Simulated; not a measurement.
Species: Lr3+. Configuration: [Rn] 5f14 (the NIST ground configuration).

Calculated with a radial shooting solver on a logarithmic mesh with Libxc functionals: Dirac Kohn-Sham, BLYP, spin-unpolarised, spherical densities, point nucleus; speed of light set to 1370.36 atomic units (10 times the physical value, a model run).

Energy parts (eV):
total: -914104.22
kinetic: 915609.53
electron-nucleus: -2168633.13
Hartree: 353227.71
exchange-correlation: -14308.33

Orbitals (lengths in bohr, moments of r in powers of bohr):
orbital,occ.,eigenvalue (eV),<r^2>,<r^4>,<r>
1s1/2,2,-127227.1,0.0002865,2.067e-07,0.01464
2s1/2,2,-22607.74,0.004359,0.00003169,0.06101
2p1/2,2,-21957.99,0.003188,0.00001949,0.05136
2p3/2,4,-21913.85,0.003200,0.00001962,0.05146
3s1/2,2,-5922.014,0.02583,0.0009847,0.1506
3p1/2,2,-5596.010,0.02343,0.0008438,0.1424
3p3/2,4,-5585.788,0.02348,0.0008476,0.1426
3d3/2,4,-4977.118,0.01757,0.0005277,0.1230
3d5/2,6,-4974.217,0.01758,0.0005286,0.1230
4s1/2,2,-1594.363,0.1116,0.01753,0.3152
4p1/2,2,-1437.728,0.1107,0.01758,0.3128
4p3/2,4,-1434.942,0.1109,0.01765,0.3131
4d3/2,4,-1141.557,0.1070,0.01727,0.3056
4d5/2,6,-1140.824,0.1071,0.01729,0.3057
4f5/2,6,-729.5901,0.09435,0.01510,0.2859
4f7/2,8,-729.3573,0.09439,0.01511,0.2859
5s1/2,2,-368.4340,0.4457,0.2767,0.6318
5p1/2,2,-303.3803,0.4770,0.3226,0.6523
5p3/2,4,-302.6533,0.4780,0.3240,0.6529
5d3/2,4,-186.5743,0.5665,0.4789,0.7067
5d5/2,6,-186.4103,0.5669,0.4797,0.7070
5f5/2,6,-46.8013,1.010,1.950,0.9196
5f7/2,8,-46.7704,1.010,1.953,0.9198
6s1/2,2,-68.8646,2.281,7.492,1.430
6p1/2,2,-50.7258,2.858,12.14,1.596
6p3/2,4,-50.6197,2.866,12.20,1.598

The highest occupied level is 5f7/2 at -46.770 eV. The density falls to 0.001 e/bohr^3 at r = 3.31 bohr.

Timing: the run behind this took 0.22 s on one thread (processor not recorded).
